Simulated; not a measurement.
Ionisation ladder of plutonium, from Pu I to Pu XXII. Each ion is in the ground configuration listed by NIST, and IE = E(next ion) - E(this ion). Calculated with a radial shooting solver on a logarithmic mesh with Libxc functionals: scalar-relativistic Kohn-Sham, BLYP, spin-polarised, spherical densities, finite nucleus; open shells are filled with parallel spins first (spin-orbit coupling, left out, can overturn this in heavy ions); Fermi nuclear charge, rms radius 5.8948 fm.

| species | configuration | E (hartree) | IE, Delta-SCF (eV) | IE, NIST (eV) | kind | error (eV) |
|---|---|---|---|---|---|---|
| Pu I | [Rn] 5f6 7s2 | -29550.5992 | 5.883 | 6.026 | exp. | -0.142 |
| Pu II | [Rn] 5f6 7s1 | -29550.3830 | 12.045 | 11.5 | semi-emp. | +0.545 |
| Pu III | [Rn] 5f6 | -29549.9404 | 22.549 | 21.1 | semi-emp. | +1.449 |
| Pu IV | [Rn] 5f5 | -29549.1117 | 36.498 | 35.0 | semi-emp. | +1.498 |
| Pu V | [Rn] 5f4 | -29547.7704 | 51.800 | 49 | theory | +2.800 |
| Pu VI | [Rn] 5f3 | -29545.8668 | 80.298 | 80 | theory | +0.298 |
| Pu VII | [Hg] 5f3 6p5 | -29542.9159 | 93.396 | 95 | theory | -1.604 |
| Pu VIII | [Hg] 5f3 6p4 | -29539.4837 | 106.82 | 109 | theory | -2.2 |
| Pu IX | [Hg] 5f3 6p3 | -29535.5583 | 125.06 | 124 | theory | +1.1 |
| Pu X | [Hg] 5f3 6p2 | -29530.9625 | 131.89 | 139 | theory | -7.1 |
| Pu XI | [Hg] 5f2 6p2 | -29526.1158 | 151.80 | 159 | theory | -7.2 |
| Pu XII | [Hg] 5f1 6p2 | -29520.5374 | 172.43 | 179 | theory | -6.6 |
| Pu XIII | [Hg] 6p2 | -29514.2006 | 191.39 | 200 | theory | -8.6 |
| Pu XIV | [Hg] 6p1 | -29507.1671 | 207.03 | 219 | theory | -12.0 |
| Pu XV | [Hg] | -29499.5590 | 263.15 | 258 | theory | +5.2 |
| Pu XVI | [Xe] 4f14 5d10 6s1 | -29489.8882 | 282.78 | 278 | theory | +4.8 |
| Pu XVII | [Xe] 4f14 5d10 | -29479.4961 | 394.07 | 389 | theory | +5.1 |
| Pu XVIII | [Xe] 4f14 5d9 | -29465.0142 | 421.48 | 416 | theory | +5.5 |
| Pu XIX | [Xe] 4f14 5d8 | -29449.5249 | 449.24 | 444 | theory | +5.2 |
| Pu XX | [Xe] 4f14 5d7 | -29433.0158 | 477.30 | 474 | theory | +3.3 |
| Pu XXI | [Xe] 4f14 5d6 | -29415.4752 | 505.68 | 503 | theory | +2.7 |
| Pu XXII | [Xe] 4f14 5d5 | -29396.8916 | 542.11 | 532 | theory | +10.1 |

Reference values: NIST Atomic Spectra Database (exp. = measured, semi-emp. = semi-empirical, theory = theoretical value adopted there). The ionisation energy per charge of the ion left behind rises most, in proportion, at Pu XVII ([Xe] 4f14 5d10), from 17.674 to 23.181 eV. Against the entries that are not theoretical the mean signed error is +3.4 % and the largest +6.9 %. Open shells are spherical and high-spin; term and fine-structure splittings are not resolved. Spin-orbit splitting is averaged out at the scalar-relativistic level.

Timing: 23 timed runs behind this took 0.28 to 0.39 s of wall time each (median 0.33 s), on one thread (processor not recorded).
